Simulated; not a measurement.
A set of 12 reactions (group exchange), with CCSD(T)/CBS values in kJ/mol:

```json
{"reaction": "`Cl[SiH2][SiH2][GeH3]` + `OC(F)[SiH2][SiH3]` → `[SiH3][SiH2][SiH2][SiH2][GeH3]` + `OC(F)Cl`", "ΔE": "87.8"}
{"reaction": "`CB[TeH]` + `C1=NC1` → `[TeH]C1=NC1` + `BC`", "ΔE": "92.9"}
{"reaction": "`CB(F)I` + BH₃ → `BB(C)I` + H–F", "ΔE": "125.3"}
{"reaction": "`B[O][GeH2][F]` + CH₄ → `B[O][GeH2][CH3]` + H–F", "ΔE": "73.9"}
{"reaction": "`COB([SiH3])Cl` + `[AlH3]` → `CO[B]([AlH2])[SiH3]` + HCl", "ΔE": "134.6"}
{"reaction": "`S[SiH2][SeH]` + `[CH3][GaH][F]` → `[CH3][Ga]([F])[SeH]` + `[SiH3]S`", "ΔE": "-47.4"}
{"reaction": "`C#[C][SnH2][C]#C` + `CC(N)=O` → `C#[C][SnH3]` + `C#CNC(C)=O`", "ΔE": "89.5"}
{"reaction": "`[OH][GeH]([SH])[SeH]` + `O[SiH]1CN1` → `O[Si]1([SeH])CN1` + `[OH][GeH2][SH]`", "ΔE": "5.6"}
{"reaction": "`Cl[SiH2]C#C[SiH2]Cl` + `C=C=NC` → `C=C=N[SiH2]Cl` + `CC#C[SiH2]Cl`", "ΔE": "-84.8"}
{"reaction": "`[OH][Al]([SiH3])[SnH3]` + `C#CF` → `[OH][Al]([F])[SiH3]` + `C#[C][SnH3]`", "ΔE": "-309.8"}
{"reaction": "`[GeH3][SiH]1CS1` + `CC(N)O` → `N[CH](O)[GeH3]` + `C[SiH]1CS1`", "ΔE": "42.9"}
{"reaction": "`O=C=C=C[SiH3]` + `C#CC[SiH3]` → `C#CC([SiH3])[SiH3]` + `C=C=C=O`", "ΔE": "-5.3"}
```

Computed with an electronic-structure code on PBE0-D4/def2-TZVP structures; ΔE is electronic, products minus reactants. CBS: MP2 limit from def2 TZ/QZ plus the TZ coupled-cluster correction, frozen cores. This one scheme is used for every species. DFT in def2-TZVPP. Elements past krypton have def2 core potentials. For Ga, Ge, I, Se, Sn, Te outer-core shells are correlated without core-valence functions, which leaves a few kJ/mol of doubt a bond. Scalar relativity is left out up to krypton. Each species was taken in one conformer, which may not be the lowest. Close contacts that the SMILES don't draw, and that count in the energies: I···B 2.66 Å in `BB(C)I`.

(1) Give the mean, mean absolute and largest difference (level minus CCSD(T)/CBS, kJ/mol) for: r2SCAN-D4, ωB97X-V, ωB97M-V, PBE, r2SCAN, PBE0, HF/def2-TZVPP, SCS-MP2/def2-TZVPP, CCSD/def2-TZVPP, CCSD(T)/def2-TZVPP, MP2/def2-QZVPP, SCS-MP2/def2-QZVPP, HF/CBS(def2), CCSD/CBS(def2). (An estimate is asked.)

The largest T1 diagnostic in the set is 0.018, for `C=C=C=O` (customary mark 0.02).

CCSD(T)/CBS is a level of theory with its own doubt, and the functionals carry their triple-zeta basis error, so these figures describe this set and don't rank the functionals.

Results:

(1) The program gave:
| level | mean | mean absolute | largest |
| --- | --- | --- | --- |
| r2SCAN-D4 | -0.5 | 6.7 | 20.8 |
| ωB97X-V | 1.9 | 6.2 | 15.4 |
| ωB97M-V | 1.6 | 5.7 | 12.3 |
| PBE | -0.6 | 11.5 | 46.7 |
| r2SCAN | 0.0 | 6.7 | 20.4 |
| PBE0 | 0.0 | 8.5 | 36.2 |
| HF/def2-TZVPP | 8.0 | 14.3 | 52.6 |
| SCS-MP2/def2-TZVPP | 1.5 | 6.1 | 17.4 |
| CCSD/def2-TZVPP | 1.0 | 2.7 | 13.8 |
| CCSD(T)/def2-TZVPP | 0.0 | 2.4 | 7.3 |
| MP2/def2-QZVPP | -0.6 | 4.3 | -15.0 |
| SCS-MP2/def2-QZVPP | 1.5 | 6.0 | -14.9 |
| HF/CBS(def2) | 7.9 | 14.8 | 52.6 |
| CCSD/CBS(def2) | 1.0 | 1.7 | 6.5 |

Wall-clock times of runs on species here (2 to 17 atoms): PBE0-D4/def2-TZVPP single point (46 runs), 0.15 to 6.5 s each on 2 to 4 threads, plus one NVIDIA H100 GPU for one of the runs; CCSD(T)/def2-QZVPP single point (9 runs), 0.75 to 16 s each on 2 threads, plus one NVIDIA H100 GPU for 4 of the runs; wB97X-V/def2-TZVPP single point (46 runs), 0.4 to 17 s each on 2 to 4 threads, plus one NVIDIA H100 GPU for one of the runs; wB97M-V/def2-TZVPP single point (46 runs), 0.55 to 27 s each on 2 to 4 threads, plus one NVIDIA H100 GPU for one of the runs; PBE0-D4/def2-TZVP relaxation (46 runs), 0.65 s to 2.2 min each on 2 to 4 threads, plus one NVIDIA H100 GPU for 2 of the runs; PBE0-D4/def2-TZVP vibrational analysis (32 runs), 1.2 s to 4 min each on 2 to 4 threads, plus one NVIDIA H100 GPU for one of the runs. They ran on various AMD EPYC, Arm Neoverse and Intel Xeon processors (where recorded). Some hosts and some GPUs were shared, and the program was a development build.
